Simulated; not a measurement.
The numbers below are computed, except where a source is named.
Neutral nobelium, configuration [Rn] 5f14 7s2.

Code: a radial shooting solver on a logarithmic mesh with Libxc functionals. Model: scalar-relativistic Kohn-Sham, r2SCAN, spin-polarised, spherical densities, finite nucleus; meta-GGA in the generalised Kohn-Sham scheme; Fermi nuclear charge, rms radius 5.9 fm (estimated from 0.836 A^(1/3) + 0.57 fm); hard spherical wall at 4 bohr.

Energy parts (Ry):
| part | energy |
|---|---|
| total | -73090.7776 |
| kinetic | 90340.0017 |
| electron-nucleus | -189162.6377 |
| Hartree | 26875.8579 |
| exchange-correlation | -1143.9996 |

Orbitals (lengths in bohr, moments of r in powers of bohr; <r^-3> diverges for s and p1/2):
| orbital | occ. | eigenvalue (Ry) | <r^-3> | <r^4> | <r^2> |
|---|---|---|---|---|---|
| 1s | 2 | -11031.27 | - | 1.106e-07 | 0.0001927 |
| 2s | 2 | -2151.732 | - | 0.00001432 | 0.002837 |
| 2p | 6 | -1712.494 | 74760 | 0.00001474 | 0.002707 |
| 3s | 2 | -561.2009 | - | 0.0005031 | 0.01822 |
| 3p | 6 | -441.7358 | 18940 | 0.0006589 | 0.02051 |
| 3d | 10 | -354.0676 | 1884 | 0.0005190 | 0.01728 |
| 4s | 2 | -151.2515 | - | 0.009655 | 0.08233 |
| 4p | 6 | -112.3135 | 5260 | 0.01425 | 0.09915 |
| 4d | 10 | -78.73050 | 487.0 | 0.01749 | 0.1072 |
| 4f | 14 | -45.26060 | 112.6 | 0.01742 | 0.1006 |
| 5s | 2 | -34.57548 | - | 0.1564 | 0.3351 |
| 5p | 6 | -22.10402 | 1359 | 0.2683 | 0.4347 |
| 5d | 10 | -10.48248 | 106.8 | 0.5131 | 0.5838 |
| 5f | 14 | 0.05351 | 13.12 | 3.861 | 1.357 |
| 6s | 2 | -4.29598 | - | 4.011 | 1.656 |
| 6p | 6 | -1.49345 | 189.7 | 11.39 | 2.772 |
| 6d | 0 | 0.67908 | 7.672 | 33.50 | 5.064 |
| 6f | 0 | 2.44125 | 2.624 | 57.51 | 6.858 |
| 7s | 2 | 0.57096 | - | 50.87 | 6.464 |
| 7p | 0 | 1.60483 | 101.7 | 59.69 | 6.878 |

The highest occupied level is 7s at 7.768 eV. The density falls to 0.001 e/bohr^3 at r = 3.69 bohr.

Timing: the calculation behind this took 0.3 s (wall time) on one thread (processor not recorded).
